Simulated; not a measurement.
Correlation energies from several functionals, in hartree. Species: K+ [Ar]; Zn2+ [Ar] 3d10; Hg+ [Xe] 4f14 5d10 6s1. All-electron calculation, non-relativistic Kohn-Sham, exchange-only B88, spin-polarised, spherical densities, point nucleus. Program: a radial shooting solver on a logarithmic mesh with Libxc functionals. Every spin shell is full or empty, so the densities are truly spherical. Functionals are evaluated on that one density, not self-consistently.

functional        K+     Zn2+      Hg+
PW92         -1.4702  -2.5716  -8.2764
VWN5         -1.4770  -2.5840  -8.3103
PZ           -1.4677  -2.5672  -8.2825
Wigner      -0.93930  -1.5009  -4.2693
Chachiyo     -1.4443  -2.5329  -8.1857
PBE         -0.72316  -1.3576  -4.8748
PBEsol      -0.83888  -1.5527  -5.4541
LYP         -0.77180  -1.3721  -4.3112
AM05         -1.3371  -2.3706  -7.8007
TPSS        -0.72760  -1.3606  -4.8713
revTPSS     -0.74406  -1.3805  -4.9114
SCAN        -0.70907  -1.3639  -4.9075
B95         -0.84871  -1.6295  -6.0436
Tao-Mo      -0.66888  -1.2951  -4.7661

Time and hardware: 3 timed runs behind this took 0.19 to 0.41 s of wall time each, on one thread (processor not recorded).
